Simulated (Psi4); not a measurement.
Psi4 was given this input:
```
memory 2 GB

molecule mol {
1 2
  C    -0.016885    1.369474    0.009616
  C     1.193800    0.671316    0.003901
  C     1.234065   -0.712303    0.094094
  C     0.016885   -1.369474   -0.009616
  C    -1.193800   -0.671316   -0.003901
  C    -1.234065    0.712303   -0.094094
  H    -0.019544    2.441901    0.180806
  H     2.124303    1.207789   -0.156633
  H     2.168263   -1.251091    0.100122
  H     0.019544   -2.441901   -0.180806
  H    -2.124303   -1.207789    0.156633
  H    -2.168263    1.251091   -0.100122
}

set basis sto-3g
set reference uks

energy('blyp')
print_variables()
```

Task: What number of basis functions does Psi4 with BLYP/STO-3G give?

Result: 36

Task: Give the <S^2> at the level BLYP/STO-3G.

Result: 0.758

These values belong to the state on which the SCF converged, which isn't shown to be the lowest.

Task: Roughly what does it cost on one core?

Result: around 15 core-seconds (rough).
